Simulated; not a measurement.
# One elementary step

Start structure (BH4Br, singlet), relaxed at PBE0-D4/def2-TZVP:

```json
{"atom": "B1", "x (Å)": "0.3310", "y (Å)": "0.1460", "z (Å)": "-0.6959"}
{"atom": "H2", "x (Å)": "-0.7394", "y (Å)": "0.4541", "z (Å)": "-1.1344"}
{"atom": "H3", "x (Å)": "1.1719", "y (Å)": "0.9964", "z (Å)": "-0.6061"}
{"atom": "H4", "x (Å)": "0.6866", "y (Å)": "-0.9951", "z (Å)": "-0.7624"}
{"atom": "H5", "x (Å)": "-1.2340", "y (Å)": "-0.7993", "z (Å)": "1.6061"}
{"atom": "Br6", "x (Å)": "-0.2161", "y (Å)": "0.1977", "z (Å)": "1.5928"}
```

The step: BH₃ + HBr → BH₂Br ([BH2][Br]) + H₂; bonds formed: H2–H5; dative contacts that become bonds: B1–Br6; bonds broken: B1–H2, H5–Br6. Computed with an electronic-structure code (basis: def2-TZVPP and def2-QZVPP); correlated methods freeze the cores. Filled d shells of the heavier atoms are correlated. The def2 sets are not built for correlating such inner shells, so the correlated values are less sure here. Extrapolation: Hartree–Fock as exp(−7.88 √X), correlation as X^−2.97. Energies below are by CCSD(T) at an estimated basis limit (MP2 extrapolated from triple and quadruple zeta, plus CCSD(T) − MP2 in triple zeta).

What are the electronic barrier and the energy of the step, from the start structure to the end structure? (To be estimated.)

The calculation gives: Barrier 0.333 eV; step energy -0.623 eV (downhill); reverse barrier, their difference, 0.956 eV. Barrier and step energy count from the start structure, the reverse barrier from the end structure.

The saddle point: One imaginary mode of 280i cm⁻¹.
| pair | start (Å) | saddle (Å) | end (Å) |
| --- | --- | --- | --- |
| B1–Br6 | 2.35 | 2.41 | 1.89 |
| H2–H5 | 3.05 | 1.34 | 0.75 |
| B1–H2 | 1.20 | 1.23 | 2.96 |
| H5–Br6 | 1.42 | 1.53 | 3.62 |

Zero-point energy (harmonic, PBE0-D4): ZPE is 0.994 eV at the start and 0.963 eV at the saddle, so the barrier goes from 0.333 to 0.303 eV.

The T1 diagnostic stays at or below 0.011.

Labels in which every atom is bracketed show which atoms are joined, not bond orders.

For scale, one of the runs: CCSD(T)/def2-TZVPP, 135 basis functions (an equivalent command: `dft run in.yaml --threads 2`). Time: 12 s of wall clock on 2 CPU threads; the host was shared. Peak host memory: 0.72 GiB.
